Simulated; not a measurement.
Task: Coherent X-ray form factor from a spherical all-electron density. Method: Dirac Kohn-Sham, HCTH/407, spin-unpolarised, spherical densities, finite nucleus; Fermi nuclear charge, rms radius of each element as measured or else 0.836 A^(1/3) + 0.57 fm; computed with a radial shooting solver on a logarithmic mesh with Libxc functionals.

sin(theta)/lambda (1/angstrom)  f0 (electrons)
0.05                                    90.628
0.1                                     87.174
0.15                                    82.792
0.2                                     78.193
0.25                                    73.706
0.3                                     69.499
0.4                                     62.144
0.5                                     56.049
0.6                                     50.864
0.8                                     42.428
1                                       35.985
1.25                                    29.779
1.5                                     24.846
2                                       18.049

The species is in the configuration that NIST lists as its ground one. Which atom or ion scatters so?

Result: The neptunium ion Np+, [Rn] 5f4 6d1 7s1. Extrapolating in s^2 from the first two rows gives f0(0) = 91.8, near the electron count 92; among species with that count, the fall with angle is slower the higher Z, and the table is that of Z = 93; from so few rows the species is fixed only to a neighbour or two.

Run time: the run behind this needed 0.31 s of wall time on one thread (processor not recorded).
